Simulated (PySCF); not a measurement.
# What settings do to a single point of Tl(CCH)3

The sound run of Tl(CCH)3 (singlet) uses PySCF 2.14.0, RKS PBE, Tl def2-SVP with ECP60, C def2-SVP, H def2-SVP; non-relativistic Hamiltonian with scalar-relativistic core potentials where named; density fitting; no spin-orbit coupling, grid (50, 194), threshold 1e-8 Eh and 55 cycles, at the relaxed geometry:

```xyz
10

Tl    0.0000    0.0000   -0.7723
C     2.1318    0.0000   -0.7718
C     3.3613    0.0000   -0.7708
H     4.4443    0.0000   -0.7693
C    -1.0659    1.8462   -0.7718
C    -1.6806    2.9110   -0.7708
H    -2.2221    3.8489   -0.7693
C    -1.0659   -1.8462   -0.7718
C    -1.6807   -2.9110   -0.7708
H    -2.2222   -3.8489   -0.7693
```

There Tl1 has a Mulliken charge of 0.29 e and the dipole about the centre of mass is 0.00 D. Each run below changes one thing and starts from free metal ions and neutral atoms unless it says otherwise; with 55 cycles, smearing, a level shift and second-order steps follow where DIIS fails, and their cycles count. Energy shifts count from the sound run.

| change | outcome | cycles | energy shift (eV) | largest force component (eV/Å) | charge on Tl1 (e) | dipole about the centre of mass (D) |
| --- | --- | --- | --- | --- | --- | --- |
| grid (99, 590) | converged | 9 | -0.0039 | 0.02 | 0.29 | 0.00 |
| threshold 0.0001 | converged | 7 | 0.0002 | 0.04 | 0.29 | 0.01 |
| charge changed by -3, spin kept, limit 97 cycles | refused | – | – | – | – | – |
| all coordinates × 0.94 | converged | 9 | 1.60 | 6.38 | 0.01 | 0.00 |

Question: How does the run with this change end: spin (2S) set to 1, limit 91 cycles?

Answer: outcome refused.

Forces carry noise of the integration grid, about 0.01 to 0.03 eV/Å.

Run times: 5 of the runs behind this (PySCF; inputs of 10 atoms) took 5.5 to 94 s of wall time each (median 15 s), on 2 threads of Arm Neoverse V1. The hosts were shared with other jobs, which can slow a run.
